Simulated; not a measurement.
Breaking the Ge1–H2 bond in BrGeH (SMILES [GeH][Br]) (multiplicity 1 held, fragments rigid). Energies count from the point at 1.603 Å.
Geometry at that point (charge 0, multiplicity 1):
```xyz
3

Ge    -0.686    -0.579     0.822
H     -1.723    -1.073    -0.296
Br     0.676     0.560    -0.743
```

R- and RO- levels are restricted; in cc, def2 and unpolarised 6-31G sets they are followed outwards from rest. Active spaces are followed from a long bond inwards. Levels need not reach the same state.

Correlated levels freeze the cores. Filled d and f shells under p-block atoms count as core.

Codes used: unnamed code (Gaussian basis) for Hartree–Fock, density functionals and correlated methods.

R-PBE/cc-pVTZ gives 378.9 kJ/mol for the energy at R = 5.130 Å.

Q: How do the other levels lie against it? Give each less PBE: R-r2SCAN/cc-pVTZ, R-wB97X-V/cc-pVTZ, R-MP2/cc-pVTZ, R-CCSD(T)/cc-pVTZ, SC-NEVPT2 on CASSCF(2,2)/cc-pVTZ, FIC-MRCISD+Q on CASSCF(2,2)/cc-pVTZ.

A: R-r2SCAN/cc-pVTZ 34.4; R-wB97X-V/cc-pVTZ 169.4; R-MP2/cc-pVTZ 31.6; R-CCSD(T)/cc-pVTZ -166.9; SC-NEVPT2 on CASSCF(2,2)/cc-pVTZ -107.2; FIC-MRCISD+Q on CASSCF(2,2)/cc-pVTZ -89.8 kJ/mol. 3 of 6 lie above PBE; the widest gap is to R-wB97X-V/cc-pVTZ. The R-CCSD(T) value, far below both multireference levels, is a failure of restricted coupled cluster on a bond stretched this far, not the bond's true energy.

Doubts at one or more of the structures used: a restricted determinant that unrestricted orbitals would lower (R-PBE/cc-pVTZ, R-r2SCAN/cc-pVTZ, R-wB97X-V/cc-pVTZ, R-MP2/cc-pVTZ, R-CCSD(T)/cc-pVTZ); other coupled-cluster roots lie near (R-CCSD(T)/cc-pVTZ); T1 above 0.05 (R-CCSD(T)/cc-pVTZ).

The program is a code for electronic structure.
